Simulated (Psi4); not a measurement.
C3H9Bi (SMILES [CH3][Bi]([CH3])[CH3]), singlet, at a GFN2-xTB geometry (such geometries of metal compounds can be far from the true shape) (core potentials on Bi). Base run: M06-2X/def2-SV(P) in Psi4.

Psi4 was given this input:
```
memory 2 GB

molecule {
0 1
  Bi   -0.00265924   -0.00463990    0.32774277
  C    -1.05486994   -1.53919065   -0.96882360
  H    -0.64425811   -2.52383649   -0.78776141
  H    -0.90946744   -1.27908881   -2.00731595
  H    -2.11451925   -1.54953889   -0.74958142
  C    -0.80582360    1.70974853   -0.92080720
  H    -0.65333574    1.48323884   -1.96613109
  H    -0.28504596    2.62610321   -0.67562231
  H    -1.86385686    1.84117722   -0.73586087
  C     1.88353121   -0.13071016   -0.92504196
  H     1.61103079   -0.12000137   -1.97045578
  H     2.41685485   -1.04639693   -0.70569174
  H     2.52628836    0.71436864   -0.71619253
}

set basis def2-sv(p)

energy('m06-2x')
print_variables()
```

Each row names what was changed in the base input (with any setting that the change needs).

| change | ΔE vs base (mEh) | SCF cycles | grid points | basis functions | outcome |
|---|---|---|---|---|---|
| base | 0.000 | 9 | 278056 | 86 | converged |
| ints_tolerance = 1e-8 | 0.000 | 9 | 278056 | 86 | converged |
| diis_max_vecs = 3 | 0.000 | 10 | 278056 | 86 | converged |
| dft_nuclear_scheme = stratmann | 0.042 | 9 | 256257 | 86 | converged |
| puream = true | 0.000 | 9 | 278056 | 86 | converged |
| scf_type = dfdirj+link | -0.072 | 9 | 278056 | 86 | converged |
| dft_radial_points = 150 | -3.910 | 9 | 551667 | 86 | converged |
| dft_radial_scheme = becke | -4.001 | 9 | 248240 | 86 | converged |
| scf_type = cd | - | - | - | 86 | too little memory |
| scf_initial_accelerator = ediis | 0.000 | 9 | 278056 | 86 | converged |
| dft_spherical_points = 194 | 0.189 | 9 | 178773 | 86 | converged |
| df_basis_scf = cc-pvtz-jkfit | - | - | - | 86 | input refused |
| d_convergence = 1e-8 | 0.000 | 11 | 278056 | 86 | converged |

- scf_type = cd: ended with `Fatal Error: Disk algorithm for CD JK not implemented.` This comes from the memory given to this run: Psi4 keeps the Cholesky vectors in memory only, and scf_type = cd is a valid setting that works when enough memory is left for them.
- df_basis_scf = cc-pvtz-jkfit: ended with `psi4.driver.qcdb.exceptions.BasisSetNotFound: BasisSet::construct: Unable to find a basis set for atom 1 for key JKFIT among:`
